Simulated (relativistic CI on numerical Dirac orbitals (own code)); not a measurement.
**Slater and spin-orbit integrals, Rf XLIX**

Method of calculation: Dirac-Coulomb-Breit CI, separate exchange-only KLI orbitals for each configuration, model QED, unscaled Slater integrals (own radial code, finite nucleus).

Slater integrals F^k, G^k are unscaled and averaged over j, outside the closed core [Ar] 3d10; ζ comes from projecting the Hamiltonian with its Breit term on Σ l·s of the shell.

- 4s2 4p6 4d10 4f10: F^2(4f,4f) = 401610, F^4(4f,4f) = 262800, F^6(4f,4f) = 192520, ζ(4f) = 60124 cm⁻¹; <r>(4f) = 0.2635, <r^2>(4f) = 0.07911 (bohr units).
- 4s2 4p6 4d9 4f11: ζ(4d) = 290940, F^2(4f,4f) = 401080, F^4(4f,4f) = 262430, F^6(4f,4f) = 192240, F^2(4d,4f) = 356260, F^4(4d,4f) = 231140, G^1(4d,4f) = 363160, G^3(4d,4f) = 250590, G^5(4d,4f) = 184130, ζ(4f) = 59774 cm⁻¹; <r>(4d) = 0.2819, <r^2>(4d) = 0.0911, <r>(4f) = 0.2638, <r^2>(4f) = 0.07929 (bohr units).
- 4s2 4p6 4d10 4f9 5s: F^2(4f,4f) = 403990, F^4(4f,4f) = 264450, F^6(4f,4f) = 193760, ζ(4f) = 60939, G^3(4f,5s) = 56114 cm⁻¹; <r>(4f) = 0.2622, <r^2>(4f) = 0.0783, <r>(5s) = 0.4626, <r^2>(5s) = 0.2392 (bohr units).

Averages of the first 10 configurations, taken without configuration mixing, which lowers the lowest level and can move excited configurations by several eV; other configurations of the list can lie among them:

| Configuration | Parity | States | Average energy above the lowest level (eV) |
| --- | --- | --- | --- |
| 4s2 4p6 4d10 4f10 | even | 1001 | 60.4 |
| 4s2 4p6 4d9 4f11 | odd | 3640 | 528.5 |
| 4s2 4p6 4d10 4f9 5s | odd | 4004 | 478.3 |
| 4s2 4p6 4d8 4f12 | even | 4095 | 1000.4 |
| 4s2 4p5 4d10 4f11 | even | 2184 | 1081.7 |
| 4s2 4p6 4d10 4f8 5s2 | even | 3003 | 912.9 |
| 4s2 4p4 4d10 4f12 | even | 1365 | 2104.2 |
| 4s 4p6 4d10 4f11 | odd | 728 | 1632.9 |
| 4s2 4p5 4d9 4f12 | odd | 5460 | 1549.9 |
| 4p6 4d10 4f12 | even | 91 | 3209.8 |

The run behind this took 1.6 s of wall time on one thread (processor not recorded).
